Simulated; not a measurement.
System: CH$_{3}$AlF (charge +1, singlet). SMILES: [CH3][Al+][F]
Geometry from a B3LYP-D3(BJ)/def2-TZVP optimisation:
```xyz
6

Al     0.0001    -0.1021     0.0684
C     -0.0022     1.4873    -0.9953
H     -0.7308     2.1858    -0.5791
H     -0.2744     1.2229    -2.0190
H      0.9975     1.9257    -0.9716
F      0.0021    -1.4367     0.9614
```
Charge +1, spin multiplicity 1.

Wanted: vertical triplet-singlet gap, E(triplet) - E(singlet), in eV. Terms: each state is the SCF solution reached for its charge and spin; dispersion terms only where a functional's name holds one; UHF or UKS for open shells; six Cartesian d functions in 6-31G* and its kin unless marked 5d; non-relativistic; no spin-orbit coupling. Ab initio and DFT rows: single points at B3LYP-D3(BJ) geometries. The spin state of an ion or metal species was assumed, not searched. Levels can end on unlike triplets.

| species | coefficient | E at B3LYP/6-31G*, Eh | E at B3LYP/def2-TZVPD, Eh |
|---|---|---|---|
| charge 1, triplet | +1 | -381.75647 | -381.85205 |
| charge 1, singlet | -1 | -381.95993 | -382.05374 |

 1 Eh = 27.2114 eV.

Task: Compute it at each level from the table.

Result: 
- B3LYP/6-31G*: the sum of coefficient times E is 0.20346 Eh, or 5.536 eV. Result: 5.54 eV.
- B3LYP/def2-TZVPD: the sum of coefficient times E is 0.20169 Eh, or 5.488 eV. Result: 5.49 eV.
